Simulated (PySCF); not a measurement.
**Steps of a relaxation of [Y(mal)]2+**

[Y(mal)]2+ (singlet). PySCF 2.14.0, RKS PBE0, Y def2-SVP with ECP28, O def2-SVP, C def2-SVP, H def2-SVP; non-relativistic Hamiltonian with scalar-relativistic core potentials where named; density fitting; no spin-orbit coupling. Origin of the start: template. Columns: position (Å) and force (eV/Å). Energies are counted from the last step; some of the 8 steps are shown. Forces carry noise of the integration grid, about 0.01 to 0.03 eV/Å.

Run from Python with OMP_NUM_THREADS=2. Where DIIS fails, smearing, a level shift and second-order steps follow.
It took 34 s on 2 threads of Intel(R) Xeon(R) Platinum 8488C (Sapphire Rapids), with other jobs on the host, from the converged density of the start.

```xyz
9
step 0  E = 1.832 eV
Y     0.0000    0.0000   -1.2412     0.00    0.00    5.86
O     1.4000    0.0000    0.7082    -1.39    0.00   -3.53
O    -1.4000    0.0000    0.7082     1.39    0.00   -3.53
C     1.2400    0.0000    1.9682    -0.53    0.00    0.75
C    -1.2400    0.0000    1.9682     0.53    0.00    0.75
C     0.0000    0.0000    2.6282     0.00    0.00   -0.60
H     2.1700    0.0000    2.5682    -0.07    0.00   -0.08
H    -2.1700    0.0000    2.5682     0.07    0.00   -0.08
H     0.0000    0.0000    3.7082     0.00    0.00    0.46
```

```xyz
9
step 2  E = 0.135 eV
Y     0.0000    0.0000   -0.8660     0.00    0.00   -2.44
O     1.2863    0.0000    0.6121     0.81    0.00    2.34
O    -1.2863    0.0000    0.6121    -0.81    0.00    2.34
C     1.2114    0.0000    1.9372     0.32    0.00   -0.59
C    -1.2114    0.0000    1.9372    -0.32    0.00   -0.59
C     0.0000    0.0000    2.6186     0.00    0.00   -0.04
H     2.1612    0.0000    2.5069    -0.06    0.00   -0.37
H    -2.1612    0.0000    2.5069     0.06    0.00   -0.37
H     0.0000    0.0000    3.7196     0.00    0.00   -0.28
```

```xyz
9
step 5  E = 0.000 eV
Y     0.0000    0.0000   -0.9028     0.00    0.00   -0.04
O     1.2998    0.0000    0.6444    -0.02    0.00    0.03
O    -1.2998    0.0000    0.6444     0.02    0.00    0.03
C     1.2169    0.0000    1.9450     0.01    0.00    0.00
C    -1.2169    0.0000    1.9450    -0.01    0.00    0.00
C     0.0000    0.0000    2.6212     0.00    0.00    0.02
H     2.1755    0.0000    2.4866     0.00    0.00   -0.01
H    -2.1755    0.0000    2.4866     0.00    0.00   -0.01
H     0.0000    0.0000    3.7142     0.00    0.00    0.00
```

Problem. Where does the relaxation end?

Solution. It converges at step 7 in C2v:
```xyz
9
step 7  E = 0
Y     0.0000    0.0000   -0.9050
O     1.2969    0.0000    0.6452
O    -1.2969    0.0000    0.6452
C     1.2164    0.0000    1.9456
C    -1.2164    0.0000    1.9456
C     0.0000    0.0000    2.6231
H     2.1764    0.0000    2.4845
H    -2.1764    0.0000    2.4845
H     0.0000    0.0000    3.7160
```

Problem. How did the contacts change?

Solution. 
```tsv
contact	start (Å)	end (Å)
Y1–O2 (mal)	2.400	2.021
```
